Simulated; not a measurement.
Relaxation path of HP (multiplicity 5). Method: r2SCAN/def2-TZVP, unrestricted.

```xyz
2

P      0.7056    -0.0138     0.0264
H     -0.7056     0.0138    -0.0264
```
Charge 0, spin multiplicity 5.

Energy above the end point at the optimiser's evaluations (trial steps that it rejected included):

```
evaluation | kcal/mol
        1 | ############################## 80.79
        2 | ##################### 55.44
        3 | ######### 25.28
        4 | #### 10.30
        5 | # 3.68
        6 |  1.17
        7 |  0.32
        8 |  0.07
        9 |  0.02
       10 |  0.01
       11 |  0.00
       12 |  0.00
       13 |  0.00
```

Distances along the way (Å):

| evaluation | P1–H2 |
|---|---|
| 1 | 1.41 |
| 3 | 2.00 |
| 5 | 2.79 |
| 8 | 3.97 |
| 10 | 4.42 |
| 13 | 4.73 |

Outcome: it ends as separated P + H (closest contact P1···H2 4.7 Å); shallow minimum of a very loose contact (lowest mode 34 cm⁻¹) (C∞v). Which piece holds the spin is not read from the run. Distances between the pieces and their soft modes are only loosely converged. At this level the state lies 75.1 kcal/mol above the end found at multiplicity 3. <S²> = 6.00.
